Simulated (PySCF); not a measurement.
A calculated (BP86, PySCF 2.14, cc-pVDZ-X2C, the spin-free X2C one-electron Hamiltonian (Gaussian nucleus)) atom or ion has these occupied shells.

```
shell  electrons  orbital energy (eV)  rms radius, mean of both spins (bohr)
 1s α          1            -124769.1                                 0.0145
 1s β          1            -124769.1                                 0.0145
 2s α          1             -23617.8                                 0.0589
 2s β          1             -23617.7                                 0.0589
 2p α          3             -19597.0                                 0.0560
 2p β          3             -19596.9                                 0.0560
 3s α          1              -6035.0                                  0.150
 3s β          1              -6034.3                                  0.150
 3p α          3              -4921.0                                  0.156
 3p β          3              -4920.4                                  0.156
 3d α          5              -3920.4                                  0.144
 3d β          5              -3919.9                                  0.144
 4s α          1              -1574.0                                  0.323
 4s β          1              -1573.5                                  0.323
 4p α          3              -1207.6                                  0.349
 4p β          3              -1207.2                                  0.349
 4d α          5              -831.61                                  0.365
 4d β          5              -831.19                                  0.365
 4f α          7              -450.88                                  0.361
 4f β          7              -450.23                                  0.361
 5s α          1              -362.35                                  0.664
 5s β          1              -360.21                                  0.664
 5p α          3              -246.53                                  0.745
 5p β          3              -243.78                                  0.745
 5d α          5              -122.83                                  0.877
 5d β          5              -119.47                                  0.877
 6s α          1              -61.206                                   1.46
 6s β          1              -57.844                                   1.46
 6p α          3              -33.101                                   1.81
 6p β          3              -30.350                                   1.81
 5f α          6              -13.695                                   1.40
 7s α          1              -10.376                                   3.84
 6d α          1               -8.851                                   3.05
```

Task: Name the element and its charge.

Result: Am⁺ (americium, charge +1), in [Rn] 5f6 6d1 7s1, one real determinant (an excited configuration).
